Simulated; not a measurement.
`C[SiH2][S][Ti]([Cl])([Cl])[Cl]` and `C[S][Ti]([Cl])([Cl])[Cl]` differ in one atom or group.

PBE0-D4/def2-TZVP geometries, multiplicity 1. Each molecule was computed in one conformer, which needn't be the lowest.

Scalar relativity is left out up to krypton.

| property | `C[SiH2][S][Ti]([Cl])([Cl])[Cl]` |
| --- | --- |
| HOMO–LUMO gap (PBE0/def2-TZVPP) / eV | 4.65 |
| size of the dipole moment (ωB97M-V/def2-TZVPP) / D | 2.13 |
| ideal-gas entropy at 298 K and 1 bar (rigid rotor, harmonic PBE0-D4/def2-TZVP) / J/(mol·K) | 470 |
| HOMO–LUMO gap (B3LYP/def2-TZVPP) / eV | 4.21 |
| LUMO energy (B3LYP/def2-TZVPP) / eV | -3.63 |
| HOMO–LUMO gap (PBE/def2-TZVPP) / eV | 2.63 |

Question: What does the change do to each property? (Best estimate.)

Answer: Computed: 
```tsv
property	`C[S][Ti]([Cl])([Cl])[Cl]`	shift
HOMO–LUMO gap (PBE0/def2-TZVPP) / eV	4.40	-0.25
size of the dipole moment (ωB97M-V/def2-TZVPP) / D	2.13	0.00
ideal-gas entropy at 298 K and 1 bar (rigid rotor, harmonic PBE0-D4/def2-TZVP) / J/(mol·K)	435	-35
HOMO–LUMO gap (B3LYP/def2-TZVPP) / eV	3.96	-0.25
LUMO energy (B3LYP/def2-TZVPP) / eV	-3.64	-0.01
HOMO–LUMO gap (PBE/def2-TZVPP) / eV	2.36	-0.27
```

The zero-point energy changes by -46.6 kJ/mol with -9 modes. Dipoles are sizes alone; their direction can turn. Modes under 60 cm⁻¹, often nearly free rotors, make the harmonic entropy too high.

B3LYP here is the variant with VWN-RPA as its local correlation; programs differ in this.

Wall times of runs on species here (9 to 12 atoms): PBE0-D4/def2-TZVPP single point (2 runs), 4.6 to 7 s each on 3 to 8 threads, plus one NVIDIA H100 GPU for one of the runs; PBE0-D4/def2-TZVP vibrational analysis (2 runs), 2.2 to 3.6 min each on 3 to 8 threads, plus one NVIDIA H100 GPU for one of the runs. The processor was Arm Neoverse V2 (where recorded). Some hosts and some GPUs were shared, so the times are rough. The program was a development build.
